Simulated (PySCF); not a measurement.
Job file and geometry (Å, from GFN2-xTB) of an NMR shielding run on SMILES CSc1ccoc1[S-], [C₅H₅OS₂]-, PySCF 2.14.0, density-fitted response routines, GIAO PBE0/pcSseg-1 NMR shielding, non-relativistic, gas phase; density fitting, a coarse starting grid and PySCF grid level 2 are the driver's defaults:

```
$ OMP_NUM_THREADS=1 python probes_run.py task.json out

{"job": {"kind": "nmr", "xc": "PBE0", "basis": "pcSseg-1"}, "charge": -1, "multiplicity": 1}
C      2.266294     0.613551     0.652333
S      1.181999    -0.832762     0.877766
C     -0.295256    -0.225264     0.145243
C     -1.045827    -0.900366    -0.846434
C     -2.110097    -0.107696    -1.124921
O     -2.071973     1.027592    -0.375570
C     -0.963405     0.963436     0.422314
S     -0.608802     2.245243     1.453185
H      1.723847     1.480608     1.023729
H      2.503196     0.727209    -0.403007
H      3.167002     0.441121     1.233413
H     -0.812197    -1.855263    -1.277330
H     -2.939168    -0.212697    -1.798449
```

Task: What does the program print?

Result: 
```
coarse grid: 12864 points
cycle   1  E = -1064.3814450684  dE =  1.388e+00  |g| = 5.337e-01  |ddm| = 3.804e+00
cycle   2  E = -1064.3815247105  dE = -7.964e-05  |g| = 6.074e-01  |ddm| = 1.581e+00
cycle   3  E = -1064.4602241746  dE = -7.870e-02  |g| = 1.062e-01  |ddm| = 7.230e-01
cycle   4  E = -1064.4621558836  dE = -1.932e-03  |g| = 4.519e-02  |ddm| = 1.172e-01
cycle   5  E = -1064.4624909611  dE = -3.351e-04  |g| = 1.627e-02  |ddm| = 5.018e-02
cycle   6  E = -1064.4625505926  dE = -5.963e-05  |g| = 4.949e-03  |ddm| = 2.123e-02
cycle   7  E = -1064.4625564203  dE = -5.828e-06  |g| = 1.403e-03  |ddm| = 6.613e-03
final grid: 117600 points
cycle   8  E = -1064.5258224458  dE = -1.919e-05  |g| = 1.284e-02  |ddm| = 3.494e-02
cycle   9  E = -1064.5257804546  dE =  4.199e-05  |g| = 1.927e-02  |ddm| = 2.519e-02
cycle  10  E = -1064.5258550374  dE = -7.458e-05  |g| = 2.161e-03  |ddm| = 1.677e-02
cycle  11  E = -1064.5258560949  dE = -1.057e-06  |g| = 3.493e-04  |ddm| = 2.420e-03
cycle  12  E = -1064.5258561247  dE = -2.985e-08  |g| = 1.140e-04  |ddm| = 5.501e-04
cycle  13  E = -1064.5258561278  dE = -3.091e-09  |g| = 3.064e-05  |ddm| = 1.474e-04
cycle  14  E = -1064.5258561280  dE = -2.219e-10  |g| = 9.043e-06  |ddm| = 3.970e-05
converged SCF energy = -1064.5258561280

GIAO shielding tensors (ppm)
atom      isotropic    diamagn.    paramagn.     s11        s22        s33       span
  0 C      172.091     250.205     -78.113    148.468    173.288    194.519     46.051
  1 S      573.704    1056.314    -482.610    405.883    529.654    785.575    379.693
  2 C       85.158     258.631    -173.473     17.765     98.550    139.160    121.395
  3 C       66.579     250.252    -183.674    -19.416     77.839    141.313    160.728
  4 C       57.083     252.898    -195.815     -5.579     68.153    108.675    114.254
  5 O       11.832     400.881    -389.049   -137.107    -24.195    196.797    333.904
  6 C        2.821     254.041    -251.221    -88.256     24.575     72.144    160.399
  7 S      556.257    1057.783    -501.526    352.911    618.289    697.570    344.658
  8 H       25.230      28.927      -3.697     14.945     26.413     34.332     19.386
  9 H       30.496      30.663      -0.167     25.442     28.115     37.931     12.489
 10 H       31.264      29.842       1.422     26.488     28.584     38.720     12.233
 11 H       25.811      32.534      -6.723     24.265     25.204     27.964      3.699
 12 H       25.139      31.294      -6.155     22.782     24.727     27.908      5.125
```

Size and cost of the density-fitted run: 175 basis functions, roughly 60 core-seconds.
